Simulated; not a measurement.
The numbers below are computed, except where a source is named.
Q: The mean radii <r> (bohr) of the occupied orbitals of an atom or ion are listed with their occupations. Level of theory: Dirac Kohn-Sham, PBEsol, spin-unpolarised, spherical densities, point nucleus (a radial shooting solver on a logarithmic mesh with Libxc functionals).

| orbital | occ. | <r> |
|---|---|---|
| 1s1/2 | 2 | 0.01553 |
| 2s1/2 | 2 | 0.06466 |
| 2p1/2 | 2 | 0.05292 |
| 2p3/2 | 4 | 0.06209 |
| 3s1/2 | 2 | 0.1681 |
| 3p1/2 | 2 | 0.1587 |
| 3p3/2 | 4 | 0.1754 |
| 3d3/2 | 4 | 0.1521 |
| 3d5/2 | 6 | 0.1572 |
| 4s1/2 | 2 | 0.3700 |
| 4p1/2 | 2 | 0.3705 |
| 4p3/2 | 4 | 0.4054 |
| 4d3/2 | 4 | 0.4080 |
| 4d5/2 | 6 | 0.4191 |
| 4f5/2 | 6 | 0.4262 |
| 5s1/2 | 2 | 0.8098 |
| 4f7/2 | 8 | 0.4322 |
| 5p1/2 | 2 | 0.8592 |
| 5p3/2 | 4 | 0.9471 |
| 5d3/2 | 4 | 1.153 |
| 5d5/2 | 6 | 1.193 |
| 6s1/2 | 2 | 2.025 |
| 6p1/2 | 2 | 2.419 |
| 6p3/2 | 1 | 2.730 |

Name the element and its charge. Open shells, if any, fill j = l - 1/2 first.

A: Z = 84, polonium, charge +1: Po+ in [Hg] 6p3. The 1s radius gives Z: for a bare nucleus <r> = (2 gamma + 1)/(2Z) with gamma = sqrt(1 - (Z/c)^2), 0.01536 bohr for Z = 84, and screening makes it slightly larger (0.01553 here). The occupations add up to 83, and the charge is Z minus that.

The run behind this took 0.21 s on one thread (processor not recorded).
